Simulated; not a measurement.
Cost and result for the atomization energy of CH₃ClOSiZn (8 atoms, 6 bonds).

Cartesian coordinates in Å:
```
Si -0.350 -0.100 0.928
C 0.167 0.899 -0.627
Cl -1.158 0.874 -1.874
O 1.153 1.515 -0.818
Zn 1.631 -2.261 -1.484
H -1.011 -1.349 0.494
H 0.867 -0.356 1.730
H -1.300 0.779 1.653
```

The species carries charge 0 and has multiplicity 1. For Zn the d shell is correlated and the shells below it are frozen. Scalar relativity is left out up to krypton. The bonds changed during the relaxation, so this is another structure than the one it started from. The structure was optimised at the PBE0-D4/def2-TZVP level. Program: an electronic-structure code. All runs use 4 threads of an Intel Xeon 6975P-C on a shared host. Times are those of one run each, without the atoms' runs, and a repeat can differ threefold. Electronic energies, without spin–orbit coupling; frozen cores. CCSD(T)/CBS adds CCSD(T) − MP2 in def2-TZVPP to the MP2 limit, and its time is that of the two runs behind it. T1 = 0.016. With those shells the extrapolation isn't a true limit.

CCSD(T)/CBS is a level of theory with its own doubt, some kJ/mol a heavy atom from the limit and from the frozen cores, so smaller differences don't rank the functionals.

```csv
level,functions,wall time,atomization (kcal/mol),difference from CCSD(T)/CBS,per bond
LDA (SPW92)/def2-TZVPP,252,0.9 s,672.6,96.4,16.1
revPBE-D4/def2-TZVPP,252,1.3 s,581.0,4.8,0.8
BLYP-D4/def2-TZVPP,252,1.5 s,582.5,6.3,1.1
PBE0-D4/def2-TZVPP,252,2.3 s,576.6,0.4,0.1
BHLYP-D4/def2-TZVPP,252,2.4 s,551.6,-24.6,-4.1
CCSD(T)/def2-SVP,110,3 s,537.5,-38.7,-6.5
r2SCANh-D4/def2-TZVPP,252,3.3 s,574.7,-1.5,-0.3
B2PLYP/def2-TZVPP,252,3.6 s,568.2,-8.0,-1.3
PBE-QIDH/def2-TZVPP,252,3.9 s,568.7,-7.5,-1.3
B97M-V/def2-TZVPP,252,4.1 s,579.7,3.5,0.6
MP2/def2-QZVPP,444,14 s,584.2,8.0,1.3
CCSD(T)/def2-TZVPP,252,47 s,557.8,-18.4,-3.1
CCSD(T)/CBS(def2),–,61 s,576.2,0.0,0.0
```

At CCSD(T), def2-SVP lies −38.7 kcal/mol from the extrapolated value and def2-TZVPP −18.4 kcal/mol: correlation converges slowly with the basis, and small sets miss more of it in the bonded molecule than in its fragments. From BLYP to BHLYP (50 % exact exchange), in def2-TZVPP and without D4, the atomization energy moves by −26.4 kcal/mol: exact exchange takes away binding that semilocal exchange gives to molecules. The D4 term adds +9.4 kcal/mol with B3LYP and +5.0 kcal/mol with PBE0; it sums over pairs of atoms, weighted by their polarisabilities, and B3LYP, whose exchange is more repulsive, gets the larger term.

B3LYP here is the variant with VWN-RPA as its local correlation; programs differ in this.
